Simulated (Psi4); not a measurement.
Intended: ClLi, triplet, at a GFN2-xTB geometry (such geometries of metal compounds can be far from the true shape) (a higher spin typed on purpose: for a closed-shell molecule this is an excited state), TPSS/6-311G** (Psi4).

Input for Psi4:
```
memory 2 GB

molecule {
0 3
Li   -0.00000000   -0.00000000   -2.11992297
Cl    0.00000000    0.00000000    0.37410405
}

set {
  basis 6-311g**
  reference uks
  maxiter 4
}

energy('tpss')
print_variables()
```

Output, abridged:

```
     B2        10      10
   -------------------------
    Total      44      44
   -------------------------

  ==> Iterations <==

                           Total Energy        Delta E     RMS |[F,P]|

   @DF-UKS iter SAD:  -467.50734024815341   -4.67507e+02   0.00000e+00
   @DF-UKS iter   1:  -467.64023692212726   -1.32897e-01   6.75417e-03 DIIS/ADIIS
   @DF-UKS iter   2:  -467.64604621667252   -5.80929e-03   4.50748e-03 DIIS/ADIIS
   @DF-UKS iter   3:  -467.65126184730173   -5.21563e-03   5.60394e-04 DIIS/ADIIS
   @DF-UKS iter   4:  -467.65137716698803   -1.15320e-04   1.34230e-04 DIIS/ADIIS

PsiException: Could not converge SCF iterations in 4 iterations.

  Failed to converge.

Traceback (most recent call last):
  File "psi4", line 375, in <module>
  File "<string>", line 24, in <module>
  File "site-packages/psi4/driver/driver.py", line 533, in energy
  File "site-packages/psi4/driver/procrouting/proc.py", line 2760, in run_scf
  File "site-packages/psi4/driver/procrouting/proc.py", line 2047, in scf_helper
  File "site-packages/psi4/driver/procrouting/scf_proc/scf_iterator.py", line 93, in scf_compute_energy
  File "site-packages/psi4/driver/procrouting/scf_proc/scf_iterator.py", line 86, in scf_compute_energy
  File "site-packages/psi4/driver/procrouting/scf_proc/scf_iterator.py", line 609, in scf_iterate

psi4.driver.p4util.exceptions.SCFConvergenceError: Could not converge SCF iterations in 4 iterations.

Printing out the relevant lines from the Psithon --> Python processed input file:
    """)
    core.IO.set_default_namespace("")
    core.set_global_option("BASIS", "6-311g**")
    core.set_global_option("REFERENCE", "uks")
    core.set_global_option("MAXITER", 4)
--> energy('tpss')
    print_variables()

!-----------------------------------------------------!
!                                                     !
!  Could not converge SCF iterations in 4 iterations. !
!                                                     !
!-----------------------------------------------------!
```

**Question.** Diagnose this run.

**Answer.** maxiter is too small. The run doesn't converge: `Could not converge SCF iterations in 4 iterations.`. Mend: leave the default.
```diff
   reference uks
-  maxiter 4
 }
```
The mended run converges to -467.65138 Eh.
